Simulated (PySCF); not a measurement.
# Ac⁴⁵⁺: ionisation energy

Ac⁴⁵⁺ [Kr] 4d8 [4d3/2^4 4d5/2^4, M_J = 4] → Ac⁴⁶⁺ [Kr] 4d7 [4d3/2^4 4d5/2^3, M_J = 9/2], as a difference of total energies. Computed with PySCF 2.14 in an uncontracted even-tempered set (16 s from 6 bohr⁻², ratio 2.8; 14 p from 7.8 bohr⁻², ratio 2.8; 9 d from 7.8 bohr⁻², ratio 2.8; 3 f from 34 bohr⁻², ratio 3), with the two-component X2C-1e Hamiltonian. Correlated levels: [Ar] 3d10 frozen; the 90 highest virtual spinors dropped. "Screened" scales the spin-orbit matrix elements by Boettger's factors to mimic the two-electron term; Breit and QED terms are absent.

| method | ionisation energy (eV) |
| --- | --- |
| GHF (spin-free) | 2448.1 |
| GMP2 (spin-free) | 2448.6 |
| GHF (screened spin-orbit) | 2429.6 |
| GMP2 (screened spin-orbit) | 2430.0 |

Breit and QED terms and the two-electron picture change are absent.

The spin-free rows relax to the high-spin LS determinant and lack the spin-orbit shift.

The labels give the starting determinants; with spin-orbit coupling the two ends relaxed to ⟨J²⟩ = 20.00, ⟨L²⟩ = 13.38, ⟨S²⟩ = 1.90 and ⟨J²⟩ = 24.75, ⟨L²⟩ = 16.37, ⟨S²⟩ = 2.61.

For comparison: 2430 ± 4 eV (theoretical estimate listed by NIST; NIST Atomic Spectra Database, ionization energies).
